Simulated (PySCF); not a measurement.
Nd(CN)3 at several levels of theory

Computed with PySCF 2.14.0 (density fitting, no spin-orbit coupling) at the geometry relaxed with PBE0:

```xyz
7
Nd(CN)3 (singlet in the valence; each metal's 4f electrons, 3 of them, lie in its core potential, out of spins and levels)
Nd    0.0000    0.0000    0.0000
C     2.4092    0.0000    0.0000
N     3.5761    0.0001    0.0000
C    -1.2046    2.0864    0.0000
N    -1.7881    3.0970    0.0000
C    -1.2046   -2.0864    0.0000
N    -1.7880   -3.0970    0.0000
```

```tsv
level	basis	state	HOMO (eV)	gap (eV)	charge on Nd1 (e)	population of f-type functions on Nd1 (polarisation alone where 4f lies in the core)	dipole about the centre of mass (D)	largest force component (eV/Å)
PBE0	Nd lcecp-1-SVP with ECP49, C def2-SVP, N def2-SVP	singlet	-9.69	5.94	1.42	0.04	0.00	0.00
M06-L	the same	singlet	-8.28	4.36	1.56	0.04	0.00	0.68
HF	the same	singlet	-12.89	11.66	1.85	0.05	0.00	3.83
r2SCAN	the same	singlet	-8.45	4.35	1.40	0.04	0.00	0.63
wB97X	the same	singlet	-12.21	10.55	1.47	0.05	0.00	0.56
```

In the lcecp rows the 4f levels are missing from HOMO and gap, and the state counts the valence alone.

Charges are Mulliken's, which hang on the basis. The relaxation used the grid (50, 194), these runs (75, 302) or, all-electron (x2c bases, spin-free X2C Hamiltonian), (99, 590).

Problem. What does PBE0 with Nd lcecp-1-TZVP with ECP49, C def2-TZVP, N def2-TZVP give here?

Solution. state singlet, HOMO (eV) -9.79, gap (eV) 5.97, charge on Nd1 (e) 1.93, population of f-type functions on Nd1 (polarisation alone where 4f lies in the core) 0.04, dipole about the centre of mass (D) 0.00, largest force component (eV/Å) 0.92. Time: 30 s on 2 threads of Arm Neoverse V1, on a shared host, from free ions and atoms.

In the first row's basis the gap widens with exact exchange: 4.4 eV for r2SCAN, M06-L (none); 5.9 eV for PBE0 (a fixed share); 10.5 to 11.7 eV for wB97X, Hartree–Fock (rising or full at long range).

A frequency check found unstable modes (1, the lowest at -34 cm⁻¹), so the relaxed geometry is a saddle point, or these are noise. An lcecp potential fixes the number of 4f electrons, so in runs with it no electron can move into or out of that shell.
